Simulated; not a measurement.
A made-up structure of CH₄B₂O, singlet:

```
8
angstrom
B -1.0264 0.3490 -0.4093
C -0.2234 -0.7310 -0.9060
B 1.6232 -0.2204 0.9831
O 0.5170 -0.1845 0.1975
H -0.3147 0.8230 0.5997
H -2.0114 1.0100 -0.4720
H -0.2295 -1.4830 -1.6721
H 1.6736 0.5683 1.8185
```

It is relaxed with PBE-D4/def2-SVP and then PBE0-D4/def2-TZVP. Atoms count as bonded within 1.22 times the sum of their covalent radii (H–H: 0.88 Å). The end point is not checked to be a true minimum.

(1) Does its bonding change? (Judge from chemistry; the calculation decides.)

Results:

(1) Computed: Yes. Formed: none; broken: B1–O4.

Where it ends: The first stage lowers the energy by 5.44 eV in 13 steps. It ends as CH₄B₂O ([BH][O][CH][BH2]):
B1  (-1.326, 0.568, -0.408)
C2  (-0.271, -0.402, -0.609)
B3  (1.753, -0.243, 1.056)
O4  (0.855, -0.371, 0.259)
H5  (-1.249, 1.382, 0.474)
H6  (-2.273, 0.539, -1.141)
H7  (-0.111, -1.209, -1.310)
H8  (2.631, -0.134, 1.819)
(Å)

Labels in which every atom is bracketed show which atoms are joined, not bond orders.

For scale, one of the runs: PBE0-D4/def2-TZVP relaxation, 148 basis functions, launched by `dft run in.yaml --threads 2 --pin off --events-out ev --progress --plain --max-ram 4352MiB`. The run took about 18 s on 2 CPU threads of an Arm Neoverse V2 (shared host).
